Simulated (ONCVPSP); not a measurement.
## Scattering properties, ONCV potential for lawrencium

ONCVPSP 4.0.1 input, shortened (lines: element, Z, core and valence counts, functional; n l f; lmax; l rc ep ncon nbas qcut; lloc lpopt rc5 dvloc0; l nproj debl; icmod fcfact rcfact), PBE, scalar-relativistic:

```
  Lr 103.00   14    5        4      upf
    1    0    2.00
    2    0    2.00
    2    1    6.00
    3    0    2.00
    3    1    6.00
    3    2   10.00
    4    0    2.00
    4    1    6.00
    4    2   10.00
    4    3   14.00
    5    0    2.00
    5    1    6.00
    5    2   10.00
    5    3   14.00
    6    0    2.00
    6    1    6.00
    6    2    1.00
    7    0    1.75
    7    1    0.25
    2
    0    1.55    0.00    3    7    5.90
    1    2.50    0.00    4    7    6.50
    2    4.00    0.00    3    7    4.70
    4    5    1.45    3.00
    0    2    3.00
    1    2    1.40
    2    2    3.20
    3    2.25    1.40
```

The phase is arctan(r·R′/R) of the radial function R(r), unwrapped; energies in Ha, scanned from -4 to 5 Ha. A pole is an energy at which the radial function vanishes at the test radius. The pseudo phase is shifted by a multiple of π to meet the all-electron one at the reference energy, and phase errors are pseudo minus all-electron; the curves can meet again beyond the range given. Levels narrower than the energy grid can be missing from the lists of poles.

Problem. For each channel, where are the poles, and over which energies does the pseudopotential scatter like the atom?

Solution.

| channel | radius (bohr) | reference energy (Ha) | poles, all-electron | poles, pseudo | unbroken range about the reference energy with phases within 0.05 rad | phase error 1 Ha above the reference energy (rad) |
| --- | --- | --- | --- | --- | --- | --- |
| s | 1.57 | -0.20 | -1.40 | -1.40 | the whole range | -0.000 |
| p | 2.54 | -0.05 | -0.95, 3.02 | -0.95, 2.95 | below 4.1 | -0.002 |
| d | 4.07 | -0.06 | 0.05, 1.29, 3.40 | 0.05, 1.35, 3.40 | below 0.3 | +0.020 |

Phases in the d channel:

```tsv
E (Ha)	all-electron	pseudo
-3.98	1.475	1.475
-3.74	1.472	1.472
-3.50	1.468	1.468
-3.26	1.464	1.464
-3.02	1.459	1.459
-2.78	1.454	1.454
-2.54	1.448	1.448
-2.30	1.440	1.440
-2.06	1.432	1.432
-1.82	1.421	1.421
-1.58	1.409	1.408
-1.34	1.392	1.391
-1.10	1.368	1.368
-0.86	1.334	1.333
-0.62	1.273	1.273
-0.38	1.127	1.127
-0.14	-0.124	-0.122
0.10	-1.660	-1.657
0.34	-2.180	-2.140
0.58	-4.032	-3.931
0.82	-4.506	-4.480
1.06	-4.639	-4.622
1.30	-4.714	-4.700
1.54	-4.782	-4.766
1.78	-4.879	-4.854
2.02	-5.179	-5.095
2.26	-7.140	-7.005
2.50	-7.637	-7.629
2.74	-7.745	-7.744
2.98	-7.797	-7.797
3.22	-7.832	-7.832
3.46	-7.861	-7.861
3.70	-7.889	-7.890
3.94	-7.925	-7.929
4.18	-7.981	-8.005
4.42	-8.116	-8.451
4.66	-9.121	-10.767
4.90	-10.674	-10.932
```

The ONCVPSP run behind this needed 12 s (wall time) on one thread (processor not recorded).
